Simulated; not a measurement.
Reaction (redistribution): `[AlH2][O][SiH2][SiH3]` + `N[Si@H]1[GeH2][C@@H]1F` → `[NH2][AlH][O][SiH2][SiH3]` + `F[CH]1[SiH2][GeH2]1`

Program: an electronic-structure code. Geometries: PBE0-D4/def2-TZVP. ΔE: electronic, gas phase. CCSD(T)/CBS adds triple-zeta CCSD(T) − MP2 to the extrapolated MP2 energy (def2 sets, frozen cores). DFT in def2-TZVPP. For Ge outer-core shells are correlated without core-valence functions, which leaves a few kJ/mol of doubt a bond. Scalar relativity is left out up to krypton. One conformer a species, not always the lowest.

| level | ΔE (kJ/mol) |
| --- | --- |
| PBE-D4 | -49.0 |
| r2SCAN-D4 | -51.9 |
| B2PLYP | -49.0 |
| MP2/def2-TZVPP | -50.4 |
| SCS-MP2/def2-TZVPP | -49.5 |
| CCSD(T)/def2-TZVPP | -52.1 |
| HF/def2-QZVPP | -45.0 |
| MP2/def2-QZVPP | -49.8 |

(1) What does CCSD(T)/CBS give? (Best estimate.)

Largest T1 diagnostic among the species: 0.013.

## Answers

(1) Computed: -51.2 kJ/mol. The listed levels differ from it by 2.2, -0.7, 2.2, 0.8, 1.7, -0.9, 6.2, 1.4 kJ/mol.

In def2-TZVPP, CCSD(T) changes the Hartree–Fock value by −6.9 kJ/mol (the triples alone add −0.3 kJ/mol) and MP2 changes it by −5.2 kJ/mol.

CCSD(T)/CBS has its own doubt, a few kJ/mol and more with outer-core shells, so smaller differences from it don't rank the levels.

Wall times of runs on species here (9 to 13 atoms): PBE-D4/def2-TZVPP single point (4 runs), 2.3 to 3.6 s each; r2SCAN-D4/def2-TZVPP single point (4 runs), 4.5 to 7.5 s each; PBE0-D4/def2-TZVP relaxation (4 runs), 26 to 71 s each; CCSD(T)/def2-TZVPP single point (4 runs), 1.8 to 6.6 min each. They ran on 4 threads of Arm Neoverse V1. The hosts were shared, so the times are rough. The program was a development build.
